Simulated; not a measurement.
Program: an electronic-structure code.

The input (input.yaml):

```yaml
crystal:
  periodic: [false, false, false]
  atoms:
    - { symbol: Al, position_ang: [0.0, 0.0, -0.339394] }
    - { symbol: H, position_ang: [0.0, 0.0, 2.374412] }
    - { symbol: Cl, position_ang: [1.845742, 0.0, -1.364389] }
    - { symbol: Cl, position_ang: [-1.845742, 0.0, -1.364389] }
    - { symbol: F, position_ang: [0.0, 0.0, 3.30376] }
magnetization:
  spin_polarized: true
  initial_magnetization: 1
basis:
  gaussian: { orbitals: def2-SVP }
hamiltonian:
  xc: b3lyp
neb:
  order_check: false
  images: 5
  f_tol: 0.05
  max_iterations: 8
  initial_path: linear
  final_atoms:
    - { symbol: Al, position_ang: [0.0, 0.0, -0.339394] }
    - { symbol: H, position_ang: [0.0, 0.0, 2.374412] }
    - { symbol: Cl, position_ang: [1.845742, 0.0, -1.364389] }
    - { symbol: Cl, position_ang: [-1.845742, 0.0, -1.364389] }
    - { symbol: F, position_ang: [0.0, 0.0, 3.30376] }
```

Run as:

```bash
$ dft run input.yaml --threads 2 --pin off --max-ram 3072MiB --backend cpu --events-out ev --progress --plain --runs-dir out
```

Problem. What happens when this is run?

Solution. The input was rejected before any iteration.

```
Error: invalid value for `neb.final_atoms`: is identical to crystal.atoms — the two endpoints must differ for a path to exist
```

The B3LYP/def2-SVP path search behind this (5 atoms in its input) lasted 0.02 s of wall time on 2 threads of Arm Neoverse V2. The host was shared with other jobs. The program was a development build.
